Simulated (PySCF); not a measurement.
B(Cl)(NHMe)(OMe) (C2H7BClNO), SMILES CNB(Cl)OC.

Geometry optimised at B3LYP-D3(BJ)/def2-SVP. The values are those of a single conformer.

Two levels are set side by side: PBE/def2-TZVP (PySCF) and HF/def2-TZVP (PySCF). Same geometry, gas phase. Differences are taken from unrounded values.

```json
[
 {"quantity": "orbital gap (eV)", "HF": "13.97"},
 {"quantity": "highest occupied level (eV)", "HF": "-10.83"},
 {"quantity": "lowest empty level (eV)", "HF": "3.14"},
 {"quantity": "dipole moment (D)", "HF": "3.85"},
 {"quantity": "mean polarisability (bohr³)", "HF": "57.6"}
]
```

Question: What does PBE give, and how far is it from HF? (Estimate from the structure and the level; the computed values follow.)

Answer: 
```json
[
 {"quantity": "orbital gap (eV)", "PBE": "5.95", "PBE minus HF": "-8.02"},
 {"quantity": "highest occupied level (eV)", "PBE": "-6.07", "PBE minus HF": "4.76"},
 {"quantity": "lowest empty level (eV)", "PBE": "-0.11", "PBE minus HF": "-3.25"},
 {"quantity": "dipole moment (D)", "PBE": "3.60", "PBE minus HF": "-0.24"},
 {"quantity": "mean polarisability (bohr³)", "PBE": "65.2", "PBE minus HF": "7.7"}
]
```

PBE's occupied levels lie high since its potential decays too fast outside the molecule; exact exchange lowers them and widens the gap. Loosely held outer electrons make PBE densities more polarisable. Differences between two approximate levels are no errors against the true value.

Rough cost on one machine, each run with all the roots and properties that it gave: HF against PBE about 1/3.
